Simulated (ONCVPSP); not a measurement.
**Pseudopotential generation for Pu: ONCV, PBE, scalar-relativistic.**

| Property | Result |
| --- | --- |
| Element | Pu (Z = 94) |
| Generator | ONCVPSP 4.0.1 |
| Type | optimised norm-conserving Vanderbilt (ONCV) |
| Functional | PBE |
| Relativity | scalar-relativistic |
| Frozen core | [Xe] 4f14 5d10 |
| Valence charge | 16 |
| Reference configuration | 5f6 6s2 6p6 7s0.5 (charge +1.5) |
| Partial waves | 6s+7s: rc 2.65 bohr, ncon 4, nbas 8, qcut 3.8 1/bohr, 2 projectors; 6p: rc 2.40 bohr, ncon 3, nbas 6, qcut 5.6 1/bohr, 2 projectors, debl 1.1 Ha; d scattering state at 0.18 Ha: rc 2.55 bohr, ncon 4, nbas 8, qcut 3.6 1/bohr, 2 projectors, debl 3.3 Ha; 5f: rc 1.70 bohr, ncon 3, nbas 7, qcut 8.2 1/bohr, 2 projectors, debl 2.4 Ha |
| Local potential | polynomial inside 1.40 bohr (lpopt 5, dvloc0 0 Ha) |
| Core correction | none |

In the p channel the program set the typed energies aside and used -1.178, 0.250 Ha. In the d channel the program set the typed energies aside and used 0.050, 3.350 Ha.

Results:

| Item | Value |
| --- | --- |
| Cutoffs needed | 31 Ha and 57 Ha (the cutoffs (Ha) at which the residual kinetic energy of the hardest occupied pseudo-wave falls to 1 and 0.1 mHa per electron) |
| Ghost test | ghosts flagged at negative energy: s at -45.5 eV; GHOST(+) flagged for p at 63.3 eV, d at 151.9 eV; a true bound ghost makes a file unfit for plane-wave use |
| Largest excitation error | +12 meV (all-electron minus pseudo) for 5f6 6s2 6p6 7s2, out of 4 test configurations |

Generation and tests took about 23 s on one core of a shared server CPU.
